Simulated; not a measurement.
Consider the hydrogenolysis of the Si–O bond: `O[SiH2]C1=NC1` + H₂ → `[SiH3]C1=NC1` + H₂O.

Computed with an electronic-structure code on PBE0-D4/def2-TZVP structures; ΔE is electronic, products minus reactants. CCSD(T)/CBS adds triple-zeta CCSD(T) − MP2 to the extrapolated MP2 energy (def2 sets, frozen cores). This one scheme is used for every species. Functionals use def2-TZVPP. B3LYP here is the variant with VWN-RPA as its local correlation; programs differ in this. Each species was taken in one conformer, which may not be the lowest.

```csv
level,ΔE (kcal/mol),difference from CCSD(T)/CBS
PBE-D4,16.0,-1.0
r2SCAN-D4,18.4,1.4
PBE0-D4,15.8,-1.2
B3LYP-D4,17.6,0.6
ωB97M-V,17.6,0.6
B2PLYP,17.5,0.5
PBE,15.3,-1.7
PBE0,15.2,-1.8
B3LYP,16.4,-0.6
HF/def2-TZVPP,16.3,-0.7
MP2/def2-TZVPP,18.5,1.5
SCS-MP2/def2-TZVPP,17.9,0.9
CCSD/def2-TZVPP,16.4,-0.6
CCSD(T)/def2-TZVPP,16.9,-0.1
HF/def2-QZVPP,16.4,-0.6
HF/CBS(def2),16.4,-0.6
CCSD(T)/CBS,17.0,0
```

Largest T1 diagnostic among the species: 0.012.

The D4 term adds +1.1 kcal/mol with B3LYP and +0.6 kcal/mol with PBE0; it sums over pairs of atoms, weighted by their polarisabilities, and B3LYP, whose exchange is more repulsive, gets the larger term.

CCSD(T)/CBS has its own doubt, a few kJ/mol and more with outer-core shells, so smaller differences from it don't rank the levels.

Wall-clock times of runs on species here (2 to 10 atoms): B97M-V/def2-TZVPP single point (3 runs), 0.15 to 4.2 s each on 2 threads; MP2/def2-QZVPP single point (2 runs), 14 to 20 s each on 2 to 4 threads. They ran on Arm Neoverse V1 or Intel Xeon 6975P-C (where recorded). Some hosts were shared with other jobs. The program was a development build.
